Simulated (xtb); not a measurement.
C₂H₄O₂, triplet, geometry from GFN2-xTB (a higher spin typed on purpose: for a closed-shell molecule this is an excited state). Base run: GFN2-xTB in xtb.

The xtb input:
```
$ xtb mol.xyz --gfn 2 --uhf 2 --json

# file mol.xyz
8

C     -1.29370611    -0.45495980     0.07134256
C      0.08819231     0.33727888     0.11862454
O      0.99930282    -0.36540853     0.85431055
O      0.29821376     0.79544544    -1.06284776
H     -2.03228451     0.19607021    -0.38031375
H     -1.19809768    -1.37897758    -0.49959502
H     -1.51107589    -0.65825986     1.11601260
H      1.59440817    -0.89304257     0.29239111
```

Variants of this job, named by their change:

```json
[
 {"change": "base", "ΔE vs base (kJ/mol)": "0.00", "dipole (D)": "3.01", "G_solv (kcal/mol)": "-", "SCF cycles": "11"},
 {"change": "alpb = dmf", "ΔE vs base (kJ/mol)": "-38.6", "dipole (D)": "3.42", "G_solv (kcal/mol)": "-10.21", "SCF cycles": "11"},
 {"change": "acc = 0.0001", "ΔE vs base (kJ/mol)": "0.00", "dipole (D)": "3.01", "G_solv (kcal/mol)": "-", "SCF cycles": "17"},
 {"change": "etemp = 3000", "ΔE vs base (kJ/mol)": "-4.38", "dipole (D)": "3.02", "G_solv (kcal/mol)": "-", "SCF cycles": "11"},
 {"change": "etemp = 1000", "ΔE vs base (kJ/mol)": "-0.01", "dipole (D)": "3.01", "G_solv (kcal/mol)": "-", "SCF cycles": "11"},
 {"change": "gbsa = acetonitrile", "ΔE vs base (kJ/mol)": "-31.6", "dipole (D)": "3.50", "G_solv (kcal/mol)": "-8.58", "SCF cycles": "10"},
 {"change": "acc = 30", "ΔE vs base (kJ/mol)": "0.00", "dipole (D)": "3.01", "G_solv (kcal/mol)": "-", "SCF cycles": "7"},
 {"change": "etemp = 10000", "ΔE vs base (kJ/mol)": "-98.3", "dipole (D)": "3.30", "G_solv (kcal/mol)": "-", "SCF cycles": "11"},
 {"change": "alpb = dmso", "ΔE vs base (kJ/mol)": "-41.0", "dipole (D)": "3.48", "G_solv (kcal/mol)": "-11.18", "SCF cycles": "10"}
]
```

ALPB and GBSA are two models with their own fitted parameters for each solvent, which aren't always the measured dielectric constant.
